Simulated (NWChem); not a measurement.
Molecule: GaH$_{5}$O; SMILES of its parts O.[GaH3]

```xyz
7

Ga    -0.0261    -0.4927     0.0193
H      1.4699    -0.5699    -0.4937
H     -0.2747    -0.5841     1.5803
H     -1.1968    -0.8503    -0.9676
O     -0.1173     1.6861    -0.0436
H      0.7341     2.0419    -0.3280
H     -0.2661     2.0347     0.8445
```
Atoms are numbered in this order, from 1.

Structure relaxed at the PBE0/def2-SVP level.

**Question.** Give the principal values of the shielding tensors (ppm) of Ga1, O5 from PBE0/pcSseg-2, GIAO (NWChem), with their diamagnetic and paramagnetic parts as GIAO splits them.

**Answer.** 
| atom | σ11 | σ22 | σ33 | isotropic | diamagnetic | paramagnetic |
|---|---|---|---|---|---|---|
| Ga1 | 1343.5 | 1406.6 | 1550.2 | 1433.4 | 2638.1 | -1204.7 |
| O5 | 292.5 | 311.7 | 352.2 | 318.8 | 383.4 | -64.6 |
